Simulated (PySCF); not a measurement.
# Computed properties of RbF, SMILES [F][Rb]

RbF, SMILES [F][Rb]. Coordinates come from a B3LYP-D3(BJ)/def2-TZVPD optimisation. The def2 effective core potentials stand for the cores of Rb; spin–orbit coupling is left out. All values are computed for the isolated molecule unless a solvent is named; none is compared with measurement here.

**Structure.** The optimised structure has C∞v symmetry. All 1 harmonic modes at B3LYP-D3(BJ)/def2-TZVPD (PySCF) are real, so it is a minimum.

**Vibrations.** The strongest infrared lines (harmonic, unscaled, degenerate partners summed) lie at 354 cm⁻¹ (88 km/mol, F 82 %, Rb 18 %). The softest mode is at 354 cm⁻¹ and the zero-point energy is 0.5 kcal/mol.

**Electronic structure.** ωB97X/def2-TZVPD (PySCF) places the frontier levels at -8.70 and 0.07 eV, a gap of 8.77 eV, and gives a dipole moment of 9.38 D and a mean polarisability of 20.3 bohr³. PBE/def2-TZVPD (PySCF) at the same geometry gives -4.47 and -1.61 eV, so its gap is 5.91 eV narrower. An orbital gap is neither the optical nor the fundamental gap.

**Excitations.** TDDFT-B3LYP/def2-TZVPD (PySCF) has S1 at 3.81 eV (326 nm, f = 0.007, weak); the most intense of the 10 singlets computed lies at 3.89 eV (f = 0.05). Strengths of degenerate partners are summed. T1 (TDA) is at 3.75 eV. TDDFT-PBE/def2-TZVPD (PySCF) puts S1 at 2.87 eV. So no vertical singlet excitation falls in the visible range (under 3.1 eV) with B3LYP, while with PBE S1 does.
